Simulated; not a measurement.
Results of a calculation; reference values are marked as such.
All-electron atom: S IV in [Ne] 3s2 3p1. Code: a radial shooting solver on a logarithmic mesh with Libxc functionals. Model: non-relativistic Kohn-Sham, BLYP, spin-polarised, spherical densities, point nucleus; open shells are filled with parallel spins first.

Local quantities along the radius. ELF = 1/(1 + alpha^2) is the electron localisation function; alpha = (tau - tau_W)/tau_unif compares the Pauli kinetic energy density with that of the uniform gas (summed over spins); r v_xc is r times the local exchange-correlation potential of spin up (hartree bohr).

r (bohr)    ELF     alpha    r v_xc
0.003129  1.000  0.009549  -0.08095
0.003977  1.000  0.009904  -0.09179
0.005016  1.000   0.01036   -0.1048
0.006377  1.000   0.01098   -0.1214
0.008106  1.000   0.01184   -0.1417
0.01031   1.000   0.01302   -0.1665
0.013     1.000   0.01464   -0.1952
0.01652   1.000   0.01708   -0.2301
0.021     1.000   0.02080   -0.2705
0.02649   0.999   0.02648   -0.3142
0.03367   0.999   0.03638   -0.3629
0.0428    0.997   0.05450   -0.4123
0.05441   0.992   0.09083   -0.4583
0.06862   0.973    0.1676   -0.4943
0.08724   0.887    0.3577   -0.5178
0.1109    0.600    0.8162   -0.5267
0.1399    0.289     1.569   -0.5292
0.1778    0.232     1.820   -0.5487
0.226     0.435     1.139   -0.6473
0.2873    0.725    0.6163   -0.7694
0.3624    0.847    0.4250   -0.8419
0.4606    0.862    0.3996   -0.8509
0.5856    0.743    0.5878   -0.7863
0.7385    0.300     1.529   -0.6905
0.9388    0.097     3.059   -0.6212
1.193     0.400     1.225   -0.7244
1.517     0.863    0.3988   -0.7802
1.913     0.887    0.3576   -0.7120
2.432     0.714    0.6337   -0.5805
3.092     0.250     1.730   -0.4786
3.9       0.020     6.913   -0.3241
4.957     0.000     47.67   -0.1842

On this mesh the ELF has minima near r = 0.16, 0.94 bohr, which separate the shells, and maxima near 0.41 (0.87), 1.7 (0.90).

The calculation behind this took 0.15 s (wall time) on one thread (processor not recorded).
